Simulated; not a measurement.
Input (BHLYP/def2-TZVPD):

Input:
```yaml
crystal:
  periodic: [false, false, false]
  atoms:
    - {symbol: B, position_ang: [0.06491544, -0.21498043, 0.25707852]}
    - {symbol: F, position_ang: [1.22275782, -0.93661742, 0.43030786]}
    - {symbol: F, position_ang: [-0.78669751, -0.50748319, 1.29658072]}
    - {symbol: S, position_ang: [-0.26557000, 0.87948797, -1.05171187]}
basis:
  gaussian:
    orbitals: def2-TZVPD
hamiltonian:
  xc: {name: BHLYP}
total_charge: -1
output: {forces: true}
```

Output:

```
Functional definition: BHLYP
integrals: 0.07 GiB planned
990 factors; their error is unknown
mean field: 0.67 GiB planned
mean field evaluation 1: about -16950.3647 eV, gradient 2.3e1 eV
mean field evaluation 2: about -16950.3182 eV, gradient 2.5e1 eV
mean field evaluation 4: about -16951.8714 eV, gradient 6.5e-1 eV
mean field evaluation 8: about -16951.9689 eV, gradient 3.0e-2 eV
mean field evaluation 16: about -16951.9689 eV, gradient 1.4e-5 eV
mean field -16951.96890579 eV, -622.9733668305 hartree, gradient 1.4e-5 eV, S^2 0.000000; 0 other end points of the search recorded, 0 dependent functions left out
the calculation of the forces begins
reference -16951.96906607 eV, -622.9733727206 hartree; 20, 20 occupied and 143, 143 virtual orbitals, 990 factors
Total energy: -16951.96906607 eV, -622.9733727206 hartree
Atom 0 at     0.064915    -0.214980     0.257079 Å, force     0.111487    -0.369211     0.441511 eV/Å
Atom 1 at     1.222758    -0.936617     0.430308 Å, force    -0.609999     0.369517    -0.076140 eV/Å
Atom 2 at    -0.786698    -0.507483     1.296581 Å, force     0.455553     0.141961    -0.535498 eV/Å
Atom 3 at    -0.265570     0.879488    -1.051712 Å, force     0.042959    -0.142267     0.170126 eV/Å
Dipole moment:     0.111093    -0.367907     0.439952 e Å
```
